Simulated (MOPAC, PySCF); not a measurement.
[Mo(CO)5(NH3)], neutral singlet in the gas phase. 

Cartesian coordinates (Å):
```xyz
15

Mo     0.0181     0.0077    -0.0096
O      1.6424     0.3267    -2.6937
C      1.0423     0.2084    -1.6998
O     -1.0406     3.0161    -0.3845
C     -0.6694     1.9246    -0.2275
O     -2.4528    -1.0826    -1.7462
C     -1.5715    -0.6901    -1.0958
O      2.5896     1.0961     1.5755
C      1.6450     0.7014     1.0226
O      1.1644    -2.9812     0.2322
C      0.7367    -1.9013     0.1626
N     -1.1974    -0.2148     1.9724
H     -1.1515    -1.1663     2.3612
H     -2.1950    -0.0010     1.8372
H     -0.8598     0.4200     2.7086
```
Charge 0, spin multiplicity 1.

All levels are single points at this geometry (BP86-D3(BJ)/def2-SVP); Pople sets use spherical d functions. Orbital energies aren't observables, and empty levels follow the basis.

| level | HOMO (eV) | LUMO (eV) | gap (eV) | dipole (D) | vertical IE, Delta-SCF (eV) |
|---|---|---|---|---|---|
| TPSSh-D3(BJ)/def2-TZVP in PySCF | -5.89 | -2.52 | 3.37 | 6.43 | – |
| B3LYP/6-311+G** (LANL2DZ on Mo) in PySCF | -6.39 | -2.41 | 3.97 | 6.34 | – |
| M06-2X/6-31G* (LANL2DZ on Mo) in PySCF | -7.18 | -1.01 | 6.17 | 6.22 | – |
| HF/6-31G* (LANL2DZ on Mo) in PySCF | -8.29 | 1.13 | 9.42 | 6.50 | 6.45 |
| AM1 in MOPAC | -7.26 | -0.20 | 7.06 | 6.78 | – |
| PM6 in MOPAC | -8.02 | 0.36 | 8.38 | 8.08 | – |
